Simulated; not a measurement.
Consider the ligand exchange at a Ge–C bond: `F[C]1([GeH3])O[SiH2]1` + CH₃OH → `C[O][GeH3]` + `FC1O[SiH2]1`.

Calculated with an electronic-structure code (gas phase, PBE0-D4/def2-TZVP geometries, no zero-point term in ΔE). CCSD(T)/CBS is the MP2 limit (def2-TZVPP, def2-QZVPP) plus CCSD(T) − MP2 in def2-TZVPP, frozen cores. This one scheme is used for every species. DFT in def2-TZVPP. For Ge outer-core shells are correlated without core-valence functions, which leaves a few kJ/mol of doubt a bond. Scalar relativity is left out up to krypton.

`F[C]1([GeH3])O[SiH2]1`:

```xyz
10

F    -1.708   -0.478   -0.832
C    -0.529   -0.003   -0.313
Ge   -0.091   -0.899    1.387
O    -0.529    1.423   -0.266
Si    0.576    0.931   -1.430
H     1.290   -0.389    1.826
H    -0.043   -2.414    1.149
H    -1.152   -0.549    2.440
H     1.997    1.203   -1.127
H     0.189    1.175   -2.833
```

CH₃OH:

Cartesian coordinates in Å:
```
C -0.020 0.160 0.318
O -0.312 -0.064 -1.043
H -0.612 1.019 0.635
H 1.038 0.395 0.485
H -0.294 -0.694 0.950
H 0.200 -0.816 -1.345
```

`C[O][GeH3]`:

```xyz
9

C    -0.826   -0.136    1.088
O     0.450   -0.471    0.602
Ge    0.887    0.083   -1.031
H    -0.925   -0.552    2.094
H    -1.630   -0.554    0.467
H    -0.973    0.950    1.154
H    -0.112   -0.508   -2.045
H     2.310   -0.435   -1.256
H     0.819    1.623   -1.072
```

`FC1O[SiH2]1`:

Z-matrix (Å, degrees):
```
C
O 1 1.418
Si 1 1.819 2 61.0
F 1 1.360 2 112.6 3 113.9
H 1 1.089 2 113.7 3 -121.2
H 3 1.476 1 120.6 2 99.0
H 3 1.478 1 123.6 2 -96.1
```

| species | r2SCANh-D4 energy (Eh) |
| --- | --- |
| `F[C]1([GeH3])O[SiH2]1` | -2582.58353 |
| CH₃OH | -115.70021 |
| `C[O][GeH3]` | -2193.89684 |
| `FC1O[SiH2]1` | -504.40339 |

Question: Work out ΔE.

Answer: ΔE = (-2193.89684) + (-504.40339) − (-2582.58353) − (-115.70021) = -0.01649 Eh = -10.3 kcal/mol. CCSD(T)/CBS gives -9.6 kcal/mol.

Largest T1 diagnostic among the species: 0.015.

Leaving LDA and LC-ωPBE aside and taking each functional with its dispersion term where it has one, the values, not all of them listed here, spread over 3.4 kcal/mol, from B97M-V to PBE-D4. LDA lies +0.8 kcal/mol from PBE without D4. In def2-TZVPP, CCSD(T) changes the Hartree–Fock value by +5.1 kcal/mol (the triples alone add +0.6 kcal/mol) and MP2 changes it by +4.8 kcal/mol. The D4 term adds +1.0 kcal/mol with B3LYP and +0.5 kcal/mol with PBE0; it sums over pairs of atoms, weighted by their polarisabilities, and B3LYP, whose exchange is more repulsive, gets the larger term.

B3LYP here is the variant with VWN-RPA as its local correlation; programs differ in this.

Wall-clock times of runs on species here (6 to 10 atoms): PBE-D4/def2-TZVPP single point (4 runs), 1.4 to 3.1 s each on 2 to 4 threads; LC-wPBE/def2-TZVPP single point (2 runs), 2.2 to 3.4 s each on 2 to 4 threads; B97M-V/def2-TZVPP single point (4 runs), 4.3 to 11 s each on 2 to 4 threads; MP2/def2-QZVPP single point (3 runs), 13 to 28 s each on 2 to 4 threads; CCSD(T)/def2-TZVPP single point (4 runs), 6.5 s to 4.7 min each on 2 to 4 threads; CCSD(T)/def2-QZVPP single point, 87 s on 2 threads. The processor was Arm Neoverse V1 (where recorded). Some hosts were shared, so the times are rough. The program was a development build.
